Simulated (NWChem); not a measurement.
```
                 SMILES   formula  geometry optimised at
-  --------------------  --------  ---------------------
A  [NH]=[Zr]([NH2])[Cl]  ZrN2H3Cl          PBE0/def2-SVP
B                I[Se]I      SeI2          PBE0/def2-SVP
C    [OH][In]([OH])[SH]   InH3SO2          PBE0/def2-SVP
D     [O]([InH2])[SiH3]   InSiH5O          PBE0/def2-SVP
```

Question: Rank by dipole moment, lowest first, as NWChem gives it at MN15-L/def2-SVP; def2 core potentials past Kr. Flexible species stand in one conformer each, which need not be the lowest.

Answer: B (0.26 D), C (0.58 D), D (2.75 D), A (3.51 D)
